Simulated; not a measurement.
Q: Calculated with a radial shooting solver on a logarithmic mesh with Libxc functionals: scalar-relativistic Kohn-Sham, LDA (Slater exchange, Perdew-Wang correlation), spin-unpolarised, spherical densities, finite nucleus; Fermi nuclear charge, rms radius of each element as measured or else 0.836 A^(1/3) + 0.57 fm. Response by self-consistent Sternheimer equations with the Hartree and adiabatic LDA kernel, the relativistic mass of each level held fixed and spin-orbit coupling left out. For heavy and open-shell atoms this level of theory can miss by tens of per cent. Rank Ce3+, Db, Ba2+, Pt+, Pb, Fr+, V, In+, Ra+, Ta+ (NIST ground configurations) by static dipole polarisability, largest first.

A: Ra+ 92.58, Db 80.23, V 79.32, Pb 71.14, Ta+ 40.23, In+ 22.77, Fr+ 20.50, Pt+ 16.14, Ba2+ 10.71, Ce3+ 7.620 bohr^3.

Timing: 10 timed runs behind this took 0.33 to 3.4 s of wall time each (median 0.78 s), on one thread (processor not recorded).
